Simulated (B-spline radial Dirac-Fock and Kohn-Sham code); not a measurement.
These are calculated numbers from a radial B-spline solver; the model is Dirac-Fock densities.

Q: This computed X-ray form factor belongs to an atom or ion in its tabulated ground configuration. Which?

```csv
sin θ/λ (Å⁻¹),f₀
0.17,46.589
0.24,46.187
0.48,43.874
0.82,38.738
0.98,35.913
1.39,28.695
1.66,24.592
2.37,17.501
3.38,12.925
```

A: No⁵⁵⁺, with 47 electrons in [Kr] 4d10 4f1. f₀ tends to the number of electrons as s goes to zero, which the first rows give only roughly, and the rate of fall reflects the nuclear charge, 102.

Q: This computed X-ray form factor belongs to an atom or ion in its tabulated ground configuration. Which?

| sin θ/λ (Å⁻¹) | f₀ |
| --- | --- |
| 0.3 | 65.586 |
| 0.35 | 64.125 |
| 0.4 | 62.519 |
| 0.45 | 60.795 |
| 0.5 | 58.983 |
| 1 | 40.799 |
| 1.2 | 35.109 |
| 1.4 | 30.459 |
| 2.5 | 16.349 |

A: No³²⁺, with 70 electrons in [Xe] 4f14 5d2. f₀ tends to the number of electrons as s goes to zero, which the first rows give only roughly, and the rate of fall reflects the nuclear charge, 102.

Q: This computed X-ray form factor belongs to an atom or ion in its tabulated ground configuration. Which?

```csv
sin θ/λ (Å⁻¹),f₀
0.1,13.993
0.2,13.974
0.3,13.941
0.4,13.895
0.45,13.868
0.5,13.837
1.2,13.110
2.5,10.842
3,9.905
```

A: Md⁸⁷⁺, with 14 electrons in [Ne] 3s2 3p2. f₀ tends to the number of electrons as s goes to zero, which the first rows give only roughly, and the rate of fall reflects the nuclear charge, 101.

Q: This computed X-ray form factor belongs to an atom or ion in its tabulated ground configuration. Which?

```tsv
sin θ/λ (Å⁻¹)	f₀
0.05	80.196
0.1	77.961
0.2	70.983
0.25	67.095
0.4	56.307
0.5	50.327
1	31.355
1.2	26.400
3.5	8.910
```

A: Po³⁺, with 81 electrons in [Xe] 4f14 5d10 6s2 6p1. f₀ tends to the number of electrons as s goes to zero, which the first rows give only roughly, and the rate of fall reflects the nuclear charge, 84.
